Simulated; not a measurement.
Reactions of CH₄FInO₂, SMILES `C[O][In]([OH])[F]`.

Isolated molecules relaxed with PBE0-D4/def2-TZVP; ΔE leaves out vibrations. CCSD(T)/CBS adds triple-zeta CCSD(T) − MP2 to the extrapolated MP2 energy (def2 sets, frozen cores). This one scheme is used for every species. Functionals use def2-TZVPP. def2 core potentials past Kr. For Br, Ga, Ge, In outer-core shells are correlated without core-valence functions, which leaves a few kJ/mol of doubt a bond. Scalar relativity is left out up to krypton. One conformer a species, not always the lowest.

```tsv
reaction	B2PLYP (kJ/mol)	CCSD/CBS(def2) (kJ/mol)	PBE0-D4 (kJ/mol)	MP2/CBS(def2) (kJ/mol)	CCSD(T)/CBS(def2) (kJ/mol)
`C[O][In]([OH])[F]` + HCl → `C[O][In]([F])[Cl]` + H₂O	-85	-90	-93	-89	-88
`C[O][In]([OH])[F]` + `C[SiH](O)O` → `[OH][In]([OH])[F]` + `CO[SiH](C)O`	-6	-7	-8	-7	-7
`C[O][In]([OH])[F]` + `F[SiH2]N[SiH3]` → `C[O][In]([F])[F]` + `O[SiH2]N[SiH3]`	24	25	20	27	26
`C[O][In]([OH])[F]` + `[SiH3][O][GeH]` → `[CH3][Ge][O][SiH3]` + `[OH][In]([OH])[F]`	-108	-113	-109	-125	-115
`C[O][In]([OH])[F]` + `CCB(S)O[SiH3]` → `C[CH2][In]([OH])[F]` + `COB(S)O[SiH3]`	-102	-101	-103	-102	-100
`C[O][In]([OH])[F]` + `C[SiH](Cl)Br` → `[OH][In]([F])[Br]` + `CO[SiH](C)Cl`	-124	-124	-123	-117	-120
`C[O][In]([OH])[F]` + `O[SiH3]` → `C[O][In]([OH])[O][SiH3]` + H–F	17	6	13	1	3
`C[O][In]([OH])[F]` + H₂O → `C[O][In]([OH])[OH]` + H–F	29	26	29	22	25
`C[O][In]([OH])[F]` + `O[SiH3]` → `[OH][In]([F])[O][SiH3]` + CH₃OH	-21	-25	-21	-23	-23
`C[O][In]([OH])[F]` + `[NH2][Ga]([Cl])[O][SiH3]` → `[OH][In]([F])[O][SiH3]` + `C[O][Ga]([NH2])[Cl]`	-3	-4	-2	-4	-4
```

Largest T1 diagnostic: 0.017, for `[OH][In]([OH])[F]`.

Wall-clock times of runs on species here (2 to 15 atoms): PBE0-D4/def2-TZVPP single point (26 runs), 0.15 to 13 s each on 2 to 4 threads, plus one NVIDIA H100 GPU for 3 of the runs; PBE0-D4/def2-TZVP vibrational analysis (20 runs), 0.8 s to 7.9 min each on 2 to 4 threads, plus one NVIDIA H100 GPU for 2 of the runs. They ran on various AMD EPYC, Arm Neoverse and Intel Xeon processors (where recorded). Some hosts and some GPUs were shared, so the times are rough. The program was a development build.
